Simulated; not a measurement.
Cn I, configuration [Hg] 5f14 6p5 6d10 7s2 7d1 (a chosen configuration; the ground configuration is not known). Method: non-relativistic Kohn-Sham, r2SCAN, spin-polarised, spherical densities, point nucleus; open shells are filled with parallel spins first (spin-orbit coupling, left out, can overturn this in heavy ions); meta-GGA in the generalised Kohn-Sham scheme; relativity is left out, which matters for an element this heavy; computed with a radial shooting solver on a logarithmic mesh with Libxc functionals.

Radial electron density D(r) = 4 pi r^2 rho(r):

r (bohr)  D(r) (e/bohr)  spin D(r)
0.002642          49.58   0.000140
0.003757          78.22   0.000429
0.005385          112.2    0.00138
0.007656          139.1    0.00418
0.01089           146.5     0.0115
0.0156            138.4     0.0269
0.02219           149.6     0.0464
0.0318            196.4     0.0469
0.04522           214.6     0.0129
0.0643            191.7     0.0251
0.09216           215.9     0.0965
0.131             193.7    0.00334
0.1863            165.0      0.117
0.2671            155.5     0.0826
0.3798            72.05      0.163
0.5443            78.60      0.220
0.774             40.66      0.200
1.101             21.61       1.28
1.577             11.91      0.623
2.243             3.882     0.0323
3.215             1.111    0.00469
4.571            0.2738     0.0574
6.5              0.1154      0.101
9.316            0.1050      0.105
13.25           0.05265     0.0526
18.84          0.007980    0.00798
27            0.0002186   0.000219

D(r) has 5 maxima, at r = 0.0102, 0.0417, 0.102, 0.224, 0.523 bohr, and minima at 0.0168, 0.0664, 0.171, 0.408 bohr, inside which lie 1.87, 11.39, 31.70, 61.93 electrons.

The calculation behind this took 0.25 s on one thread (processor not recorded).
